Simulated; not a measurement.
The numbers below are computed, except where a source is named.
Md57+, 44 electrons, occupied as [Kr] 4d8.

Code: a radial shooting solver on a logarithmic mesh with Libxc functionals. Model: Dirac Kohn-Sham, LB94 model potential, spin-unpolarised, spherical densities, finite nucleus; open shells fill j = l - 1/2 first; Fermi nuclear charge, rms radius 5.89 fm (estimated from 0.836 A^(1/3) + 0.57 fm).

Energy parts (hartree):
kinetic: 44020.7507
electron-nucleus: -83467.2155
Hartree: 6534.2397
(The LB94 potential has no energy functional, so no total or exchange-correlation energy is given.)

Orbitals (lengths in bohr, moments of r in powers of bohr; r(max) is where P^2 peaks):
orbital  occ.  eigenvalue (hartree)       <r^4>    r(max)      <r^2>  <1/r>
1s1/2       2             -5486.839   1.167e-07  0.006772  0.0001984  146.6
2s1/2       2             -1155.817  0.00001498   0.04178   0.002871  37.96
2p1/2       2             -1124.465   8.235e-06   0.02883   0.001924  38.11
2p3/2       4             -896.4641  0.00001863   0.03905   0.003075  25.46
3s1/2       2             -382.7075   0.0005126    0.1183    0.01838  13.75
3p1/2       2             -368.1011   0.0004233    0.1087    0.01628  13.69
3p3/2       4             -313.2901   0.0007460    0.1283    0.02194  10.36
3d3/2       4             -290.4945   0.0004562   0.09788    0.01623  10.23
3d5/2       6             -279.9896   0.0005317    0.1030    0.01769  9.630
4s1/2       2             -173.0481    0.007940    0.2537    0.07525  6.339
4p1/2       2             -166.3918    0.007585    0.2476    0.07282  6.275
4p3/2       4             -148.6896     0.01174    0.2800    0.09124  5.097
4d3/2       4             -138.4307     0.01040    0.2632    0.08415  4.984
4d5/2       4             -135.0261     0.01158    0.2716    0.08905  4.767
5s1/2       0             -98.52956     0.06698    0.4596     0.2234  3.550
5p1/2       0             -95.31148     0.06770    0.4588     0.2235  3.506
5p3/2       0             -87.63938     0.09442    0.5035     0.2647  3.008

The highest occupied level is 4d5/2 at -3674.2 eV. The density falls to 0.001 e/bohr^3 at r = 0.79 bohr.

Cost: the calculation behind this took 0.11 s (wall time) on one thread (processor not recorded).
